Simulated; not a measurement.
Reactions of C$_{2}$H$_{3}$F$_{3}$SeSi, SMILES `C=C[Se][Si](F)(F)F`.

Program: an electronic-structure code. Geometries: PBE0-D4/def2-TZVP. ΔE: electronic, gas phase. CBS: MP2 limit from def2 TZ/QZ plus the TZ coupled-cluster correction, frozen cores. This one scheme is used for every species, atoms too. No spin–orbit coupling; open shells (•) take unrestricted orbitals. Spin–orbit coupling would lower the free atoms: a little for C, F, Si; clearly for Se. def2 core potentials past Kr. For Ga, Se, Sn outer-core shells are correlated without core-valence functions, so the limit isn't a true one: a few kJ/mol of doubt a bond, and 10 to 20 or more in all where bonds break to atoms. Scalar relativity is left out up to krypton. Each species was taken in one conformer, which may not be the lowest.

Problem. Order these by ΔE at CCSD(T)/CBS, lowest first. (Estimate.)
A. `C=C[Se][Si](F)(F)F` → 2 C• + 3 F• + 3 H• + Se• + Si•
B. `C=C[Se][Si](F)(F)F` + `OBO` → `C=COBO` + `F[Si](F)(F)[SeH]`
C. `C=C[Se][Si](F)(F)F` + ethane → `C=C[Se]CC` + `F[SiH](F)F`
D. `C=C[Se][Si](F)(F)F` + `C[SiH2]O` → `C=CO[SiH2]C` + `F[Si](F)(F)[SeH]`
E. `C=C[Se][Si](F)(F)F` + `C[SiH2]O` → `C=C[Se][SiH2]C` + `O[Si](F)(F)F`
F. `C=C[Se][Si](F)(F)F` + H₂ → `F[Si](F)(F)[SeH]` + ethylene
G. `C=C[Se][Si](F)(F)F` + `[CH3][SnH]([CH3])[CH3]` → `C=C[Se][Sn]([CH3])([CH3])[CH3]` + `F[SiH](F)F`
H. `C=C[Se][Si](F)(F)F` + `N=[CH][GaH][OH]` → `C=C[Se]C=N` + `[OH][GaH][Si](F)(F)F`

Solution. F (-14.0 kcal/mol), G (-11.2 kcal/mol), E (-8.4 kcal/mol), D (+5.2 kcal/mol), B (+8.8 kcal/mol), H (+12.3 kcal/mol), C (+19.9 kcal/mol), A (+1015.7 kcal/mol).

Largest T1 diagnostic: 0.015, for `N=[CH][GaH][OH]`.

Wall-clock times of runs on species here (2 to 19 atoms): PBE0-D4/def2-TZVP relaxation (18 runs), 0.15 s to 4.2 min each on 2 to 4 threads, plus one NVIDIA H100 GPU for 5 of the runs; PBE0-D4/def2-TZVP vibrational analysis (11 runs), 0.15 s to 5.5 min each on 2 to 4 threads. They ran on various AMD EPYC and Arm Neoverse processors (where recorded). Some hosts and some GPUs were shared, so the times are rough. The program was a development build.
